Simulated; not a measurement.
Consider the formal exchange of groups at a B–Si bond: `B[SiH2]O[SiH2]F` + `COCCO` → `BOCCO` + `C[SiH2]O[SiH2]F`.

Computed with an electronic-structure code on PBE0-D4/def2-TZVP structures; ΔE is electronic, products minus reactants. CCSD(T)/CBS is the MP2 limit (def2-TZVPP, def2-QZVPP) plus CCSD(T) − MP2 in def2-TZVPP, frozen cores. Functionals use def2-TZVPP. B3LYP here is the variant with VWN-RPA as its local correlation; programs differ in this. Each species was taken in one conformer, which may not be the lowest.

| level | ΔE (kcal/mol) |
| --- | --- |
| r2SCAN-D4 | -60.7 |
| B3LYP-D4 | -60.4 |
| B2PLYP | -61.6 |
| HF/def2-QZVPP | -59.6 |

What does CCSD(T)/CBS give? (Estimate.)

The calculation gave: -61.0 kcal/mol. The listed levels differ from it by 0.3, 0.6, -0.6, 1.4 kcal/mol.

Largest T1 diagnostic among the species: 0.013.

In def2-TZVPP, CCSD(T) changes the Hartree–Fock value by −1.1 kcal/mol (the triples alone add −0.4 kcal/mol) and MP2 changes it by −3.8 kcal/mol.

CCSD(T)/CBS has its own doubt, a few kJ/mol and more with outer-core shells, so smaller differences from it don't rank the levels.

Wall times of runs on species here (11 to 13 atoms): PBE0-D4/def2-TZVPP single point (4 runs), 2.9 to 6 s each on 2 to 4 threads; PBE0-D4/def2-TZVP vibrational analysis, 4.7 min on 4 threads. They ran on various AMD EPYC and Arm Neoverse processors. The hosts were shared with other jobs. The program was a development build.
